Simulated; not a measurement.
`C[CH](N)[GaH2]` + H₂ → `CCN` + `[GaH3]`  (hydrogenolysis of a C–Ga bond)

Gas-phase electronic energies from the program, PBE0-D4/def2-TZVP geometries. CBS: MP2 limit from def2 TZ/QZ plus the TZ coupled-cluster correction, frozen cores. This one scheme is used for every species. DFT in def2-TZVPP. B3LYP here is the variant with VWN-RPA as its local correlation; programs differ in this. HSE06 is defined as in plane-wave codes. For Ga outer-core shells are correlated without core-valence functions, which leaves a few kJ/mol of doubt a bond. Scalar relativity is left out up to krypton. One conformer a species, not always the lowest. Close contacts that the SMILES don't draw, and that count in the energies: Ga···N 2.54 Å in `C[CH](N)[GaH2]`.

```tsv
level	ΔE (kJ/mol)	difference from CCSD(T)/CBS
LDA (SPW92)	-29.4	12.1
PBE-D4	-35.5	6.0
revPBE-D4	-33.4	8.1
BLYP-D4	-36.5	5.0
r2SCAN-D4	-41.1	0.4
B97M-V	-60.0	-18.5
PBE0-D4	-49.3	-7.8
B3LYP-D4	-48.5	-7.0
r2SCANh-D4	-45.4	-3.9
HSE06-D4	-49.1	-7.6
BHLYP-D4	-62.6	-21.1
CAM-B3LYP-D4	-57.6	-16.1
ωB97X-V	-57.4	-15.9
ωB97M-V	-53.3	-11.8
PBE-QIDH	-54.3	-12.8
PBE	-43.4	-1.9
revPBE	-50.0	-8.5
BLYP	-52.7	-11.2
r2SCAN	-43.0	-1.5
PBE0	-56.2	-14.7
B3LYP	-61.4	-19.9
r2SCANh	-47.6	-6.1
r2SCAN0	-53.9	-12.4
HSE06	-55.7	-14.2
BHLYP	-74.4	-32.9
CAM-B3LYP	-64.9	-23.4
LC-ωPBE	-63.0	-21.5
RPA@PBE/def2-TZVPP	-48.2	-6.7
HF/def2-SVP	-104.2	-62.7
MP2/def2-SVP	-53.6	-12.1
CCSD(T)/def2-SVP	-59.6	-18.1
HF/def2-TZVPP	-99.9	-58.4
SCS-MP2/def2-TZVPP	-51.7	-10.2
CCSD/def2-TZVPP	-58.1	-16.6
HF/def2-QZVPP	-101.1	-59.6
MP2/def2-QZVPP	-37.0	4.5
SCS-MP2/def2-QZVPP	-48.8	-7.3
HF/CBS(def2)	-101.3	-59.8
MP2/CBS(def2)	-33.4	8.1
CCSD/CBS(def2)	-50.8	-9.3
CCSD(T)/CBS	-41.5	0
```

(1) What do rigid-rotor, harmonic-oscillator terms from PBE0-D4/def2-TZVP frequencies (298.15 K, 1 bar) make of the CCSD(T)/CBS value? (An estimate is asked.)

Largest T1 diagnostic among the species: 0.014.

Answers

(1) The calculation gave: ΔZPE = +17.0 kJ/mol, ΔH = -28.9 kJ/mol, ΔS = 23 J/(mol·K), ΔG = -35.9 kJ/mol.

From BLYP to BHLYP (50 % exact exchange), in def2-TZVPP and without D4, ΔE moves by −21.6 kJ/mol. In def2-TZVPP, CCSD(T) changes the Hartree–Fock value by +51.1 kJ/mol (the triples alone add +9.3 kJ/mol) and MP2 changes it by +59.2 kJ/mol.

CCSD(T)/CBS has its own doubt, a few kJ/mol and more with outer-core shells, so smaller differences from it don't rank the levels.

Wall times of runs on species here (2 to 12 atoms): revPBE-D4/def2-TZVPP single point (4 runs), 0.1 to 3.7 s each on 2 threads; HSE06-D4/def2-TZVPP single point, 1 s on 2 threads; B3LYP-D4/def2-TZVPP single point (4 runs), 0.1 to 11 s each on 2 threads; wB97X-V/def2-TZVPP single point (4 runs), 0.15 to 13 s each on 2 threads; PBE0-D4/def2-TZVP relaxation (4 runs), 0.15 to 58 s each on 2 threads, plus one NVIDIA H100 GPU for one of the runs; PBE0-D4/def2-TZVP vibrational analysis (4 runs), 0.15 s to 2 min each on 2 threads, plus one NVIDIA H100 GPU for one of the runs. The processor was AMD EPYC 7R13 (where recorded). Some hosts and some GPUs were shared with other jobs. The program was a development build.
